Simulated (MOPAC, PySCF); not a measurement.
Noncovalent pair: HF (SMILES F) (first 2 atoms) with CHF3 (SMILES FC(F)F); geometry from B3LYP-D3(BJ)/def2-TZVP, rigid monomers moved along the line of their centres of mass till H2···F3 is 2.33 Å.
(charge 0, multiplicity 1):
```xyz
7

F      0.250     0.233    -0.144
H     -0.025     0.914     0.423
F     -0.189     1.112     2.743
C      0.195    -0.063     3.308
F     -0.844    -0.546     3.991
F      1.189     0.200     4.159
H      0.514    -0.756     2.531
```

Interaction energies are E(AB) − E(A) − E(B) at the monomers' geometry in the complex; basis-set methods are counterpoise corrected. Rows marked so take none.

Rows in 3-21G, 6-31G* carry no dispersion term and start afresh at each structure (6-31G* with six Cartesian d functions). MP2/6-31G* freezes PySCF's default core. The state that PM7 reach isn't checked; PM7 holds dispersion and hydrogen-bond terms.

Programs: MOPAC for PM7 (differences of heats of formation); PySCF for 3-21G rows, 6-31G* rows. Values without a source in brackets are computed.

### Question
What interaction energy does HF/3-21G (no counterpoise) give?

### Answer
-5.0 kcal/mol

### Question
Give the interaction energy at the level MP2/6-31G*.

### Answer
-2.1 kcal/mol

### Question
Give the interaction energy at the level PM7.

### Answer
0.3 kcal/mol
